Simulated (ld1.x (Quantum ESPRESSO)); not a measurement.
# Ho (Z = 67): excitation energies, all-electron against TM

- Element: holmium
- Generator: ld1.x (Quantum ESPRESSO) 7.5
- Type: norm-conserving Troullier–Martins (Kleinman–Bylander form)
- Functional: BLYP
- Relativity: fully relativistic
- Frozen core: [Kr] 4d10
- Valence charge: 21
- Reference configuration: 4f10.5 5s2 5p6 5d0.5 6s2 6p0
- Partial waves: 5s (bound): rc 1.60 bohr; 5p (bound): rc 2.15 bohr; 5d (bound): rc 2.75 bohr; 4f (bound): rc 1.00 bohr
- Local potential: all-electron potential smoothed inside 1.70 bohr (lloc = -1)
- Core correction: a·sin(br)/r model core inside 0.75 bohr

Open shells are filled in proportion to 2j + 1 (rel_dist='average').

Occupied shells without a wave of their own: 6s. They enter only through the test configuration that unscreens the potential, and ld1.x also counts them in the model core charge.

Energies are relative to the spin-unpolarised reference configuration 4f10.5 5s2 5p6 5d0.5 6s2 6p0; without spin polarisation the order of configurations can differ from experiment. The frozen-core shift is the all-electron ΔE with the core orbitals held at their reference shape minus the fully relaxed ΔE.

ld1.x takes every shell without a wave as core, so the model core holds the 6s electrons as well and exchange and correlation see them twice. This cancels in the reference configuration, but the file is broken for other ones, and its errors say nothing about a proper core correction.

```json
{"valence configuration": "4f11 5s2 5p6 5d0 6s2 6p0", "charge": "0", "ΔE all-electron (eV)": "-1.581", "error AE − PS (meV)": "-22", "frozen-core shift (meV)": "+13"}
{"valence configuration": "4f11 5s2 5p6 5d0 6s1 6p0", "charge": "+1", "ΔE all-electron (eV)": "4.691", "error AE − PS (meV)": "-236", "frozen-core shift (meV)": "+15"}
{"valence configuration": "4f11 5s2 5p6 5d0 6s0 6p0", "charge": "+2", "ΔE all-electron (eV)": "16.644", "error AE − PS (meV)": "-747", "frozen-core shift (meV)": "+19"}
{"valence configuration": "4f11 5s2 5p6 5d0.5 6s1.5 6p0", "charge": "0", "ΔE all-electron (eV)": "-0.194", "error AE − PS (meV)": "-46", "frozen-core shift (meV)": "+12"}
{"valence configuration": "4f11 5s2 5p6 5d0 6s0 6p1", "charge": "+1", "ΔE all-electron (eV)": "8.298", "error AE − PS (meV)": "-297", "frozen-core shift (meV)": "+17"}
{"valence configuration": "4f10 5s2 5p6 5d0 6s2 6p0", "charge": "+1", "ΔE all-electron (eV)": "8.446", "error AE − PS (meV)": "+0.6", "frozen-core shift (meV)": "+17"}
{"valence configuration": "4f10 5s2 5p6 5d0 6s0 6p0", "charge": "+3", "ΔE all-electron (eV)": "42.372", "error AE − PS (meV)": "-1093", "frozen-core shift (meV)": "+15"}
```

A Bessel basis up to 400 Ry misses an occupied level by 0.05 Ry, so cutoffs and ghosts were not judged.

Run time: the calculation behind this took 4.9 s of wall time on one thread (processor not recorded).
